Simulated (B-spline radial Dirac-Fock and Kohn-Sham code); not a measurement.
# X-ray emission lines of Cf⁷⁰⁺

System: Cf⁷⁰⁺, [Ar] 3d10.

The computed values come from a radial B-spline solver: Dirac-Fock (average of configuration) total-energy differences with a finite nucleus, the Breit interaction including its frequency dependence, and self-energy and vacuum-polarisation corrections. A line energy is the difference of two single-hole energies; the list is a selection of electric-dipole transitions between resolved j subshells. Correlation and solid-state effects are left out.

```csv
line,energy (eV),wavelength (Å)
Kβ1 (K-M3),130286.5,0.095163
Kβ3 (K-M2),128987.1,0.096121
Kα1 (K-L3),115175.9,0.10765
Kα2 (K-L2),109938.6,0.11278
Lβ3 (L1-M3),21228.7,0.58404
Lβ1 (L2-M4),20913.7,0.59284
Lβ4 (L1-M2),19929.3,0.62212
Lη (L2-M1),18663.7,0.66431
Lα1 (L3-M5),15932.0,0.77821
Lα2 (L3-M4),15676.4,0.79090
Lℓ (L3-M1),13426.4,0.92343
```
